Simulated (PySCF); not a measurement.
Precursor series Ti F-CH3. All species are isolated molecules in the gas phase. One relaxed conformer stands for each flexible species; it need not be the lowest.

Computed with B3LYP-D3(BJ)/def2-TZVP // BP86-D3(BJ)/def2-SVP (PySCF). B3LYP has the VWN-RPA correlation part, as in Gaussian. 

```tsv
species	mean distance from the central atom to its bonded neighbours (Å)	charge on the central atom (meta-Löwdin) (e)	LUMO (eV)
0 of 4 F replaced by CH3 ([Ti(F)4])	1.744	1.70	-3.55
1 of 4 F replaced by CH3 ([Ti(F)3(CH3)])	(withheld)	(withheld)	(withheld)
2 of 4 F replaced by CH3 ([Ti(F)2(CH3)2])	1.906	1.47	-2.51
3 of 4 F replaced by CH3 ([Ti(F)(CH3)3])	1.988	1.39	-2.06
4 of 4 F replaced by CH3 ([Ti(CH3)4])	2.071	1.30	-1.66
```

Problem. What belongs in the gaps?

Solution. 
- 1 of 4 F replaced by CH3 ([Ti(F)3(CH3)]), mean distance from the central atom to its bonded neighbours (Å): 1.824
- 1 of 4 F replaced by CH3 ([Ti(F)3(CH3)]), charge on the central atom (meta-Löwdin) (e): 1.57
- 1 of 4 F replaced by CH3 ([Ti(F)3(CH3)]), LUMO (eV): -2.87
